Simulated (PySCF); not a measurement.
C₄H₂Br₂, SMILES Br/C(C#C)=C/Br.

Coordinates come from a PBE0-D3(BJ)/def2-SVP optimisation. The structure was generated by enumeration; whether it is a known compound was not checked.

Two levels are set side by side: PBE/def2-TZVP (PySCF) and ωB97X/def2-TZVP (PySCF). Same geometry, gas phase. Differences are taken from unrounded values.

```csv
quantity,ωB97X,PBE,PBE minus ωB97X
orbital gap (eV),9.60,3.48,-6.12
highest occupied level (eV),-9.25,-6.01,3.24
lowest empty level (eV),0.35,-2.53,-2.88
dipole moment (D),0.43,0.46,0.03
mean polarisability (bohr³),87.1,91.7,4.6
```

PBE's occupied levels lie high since its potential decays too fast outside the molecule; exact exchange lowers them and widens the gap. PBE's more diffuse valence density responds more strongly to a field. Differences between two approximate levels are no errors against the true value.

Rough cost on one machine, each run with all the roots and properties that it gave: ωB97X against PBE within a factor of 2.
